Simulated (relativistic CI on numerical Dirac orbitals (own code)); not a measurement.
## No⁵²⁺: q coefficients and field-shift factors

These numbers are calculated, not measured: Dirac-Coulomb-Breit CI, orbitals from a KLI potential per configuration, derivatives by finite differences, unscaled Slater integrals, QED left out (own radial code, finite nucleus).

CI space (outside the closed core [Ar] 3d10 4p6 4d10): 4s²4f⁴, 4s²4f³5s, 4s²4f³5p, 4s²4f²5s², 4s4f⁵, 4f⁴5s². Levels of other configurations are missing.

With x = (α/α₀)² − 1 an excitation energy changes as ω = ω₀ + qx; K = 2q/ω₀ is the relative enhancement. Terms are leading LS components, so labels can repeat. The field-shift factor is F = δν/δ⟨r²⟩ for the transition from the lowest level.

Lowest level 4s²4f⁴ ⁵I4.

| Level | ω₀ (cm⁻¹) | q (cm⁻¹) | K | F (GHz/fm²) |
| --- | --- | --- | --- | --- |
| 4s²4f⁴ ³F2 | 56747 | -5033 | -0.177 | 1.25 |
| 4s²4f⁴ ⁵I5 | 172049 | 192900 | 2.24 | 35.9 |
| 4s²4f⁴ ³P0 | 175756 | 4101 | 0.0467 | 7.28 |
| 4s²4f⁴ ⁵I4 | 205060 | 184000 | 1.79 | 35.8 |
| 4s²4f⁴ ⁵F1 | 218240 | 190500 | 1.75 | 37.1 |
| 4s²4f⁴ ³K6 | 219845 | 196900 | 1.79 | 38.6 |
| 4s²4f⁴ ³L7 | 228430 | 187000 | 1.64 | 37.6 |
| 4s²4f⁴ ³G3 | 233176 | 188000 | 1.61 | 37.5 |
| 4s²4f⁴ ³M8 | 233521 | 180800 | 1.55 | 37 |
| 4s²4f⁴ ⁵G2 | 237904 | 188500 | 1.58 | 37.7 |
| 4s²4f⁴ ⁵G3 | 245402 | 190300 | 1.55 | 38.2 |
| 4s²4f⁴ ³P2 | 257838 | 195300 | 1.52 | 39.5 |
| 4s²4f⁴ ³I5 | 277980 | 192400 | 1.38 | 40 |

At this charge energies of transitions that change n are usually good to better than 1 %, and those within a shell (Δn = 0) to a few per cent.
